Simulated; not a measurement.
Total energies of `C[O][Sc]([NH2])[NH2]`.

```
atom    x (Å)    y (Å)    z (Å)
  C1   0.3461   0.7467   2.3866
  O2   0.1564   0.3290   1.0813
 Sc3  -0.1006  -0.2180  -0.6882
  N4  -1.2987   0.8141  -1.9062
  N5   0.8214  -1.8435  -1.3896
  H6  -0.2086   0.1125   3.0897
  H7   0.0038   1.7798   2.5289
  H8   1.4063   0.7040   2.6673
  H9  -1.4955   0.5942  -2.8751
 H10  -1.8247   1.6490  -1.6815
 H11   0.7444  -2.2133  -2.3295
 H12   1.4497  -2.4545  -0.8836
```

The species carries charge 0 and has multiplicity 1. Correlated methods include outer-core shells of Sc, which these sets cover unevenly. Scalar relativity is left out up to krypton. The structure was optimised at the PBE0-D4/def2-TZVP level. It is one conformer, not always the lowest. Basis def2-TZVPP, the Gaussian-basis code of the program.

RPA on PBE orbitals: Hartree–Fock energy of these orbitals -985.61363 Eh, correlation -1.83700 Eh (frozen core).

```csv
functional,kind,energy without D4 (Eh),D4 term (kJ/mol)
LDA (SPW92),LDA,-984.21465,–
PBE,GGA,-987.49361,-18.5
BLYP,GGA,-987.93656,-39.3
r2SCAN,meta-GGA,-987.82674,-5.0
B97M-V,meta-GGA with VV10,-987.74478,–
PBE0,"global hybrid, 25 % exact exchange",-987.53078,-15.8
r2SCANh,"meta-GGA hybrid, 10 %",-987.80570,-5.3
r2SCAN0,"meta-GGA hybrid, 25 %",-987.77644,-5.8
HSE06 (plane-wave form),screened hybrid,-987.51066,-14.9
CAM-B3LYP,range-separated hybrid,-987.91974,-16.2
LC-ωPBE,long-range corrected hybrid,-987.67648,–
ωB97X-V,range-separated hybrid GGA with VV10,-987.79853,–
ωB97M-V,range-separated hybrid meta-GGA with VV10,-987.84167,–
B2PLYP,double hybrid,-987.65206,–
```

(1) Give the same for revPBE, B3LYP, BHLYP, PBE-QIDH. (Estimate.)

B3LYP takes the VWN-RPA correlation (the form of Gaussian; ORCA's B3LYP/G). HSE06 is the plane-wave form, built on full-range PBE exchange. The double hybrids freeze the cores in their second-order part.

Results:

(1) The program gave:
| functional | kind | energy without D4 (Eh) | D4 term (kJ/mol) |
| --- | --- | --- | --- |
| revPBE | GGA | -987.81335 | -53.5 |
| B3LYP | global hybrid, 20 % | -988.01217 | -29.3 |
| BHLYP | global hybrid, 50 % | -987.83842 | -23.3 |
| PBE-QIDH | double hybrid | -987.39155 | – |

LC-ωPBE has ω = 0.4 bohr⁻¹.

Wall times of runs on this molecule (12 atoms): LC-wPBE/def2-TZVPP single point, 3.8 s; PBE0-D4/def2-TZVPP single point, 3.8 s; wB97X-V/def2-TZVPP single point, 11 s; wB97M-V/def2-TZVPP single point, 14 s; PBE0-D4/def2-TZVP relaxation, 34 s; PBE0-D4/def2-TZVP vibrational analysis, 3.5 min. They ran on 4 threads of AMD EPYC 7R43. The hosts were shared, and the program was a development build.
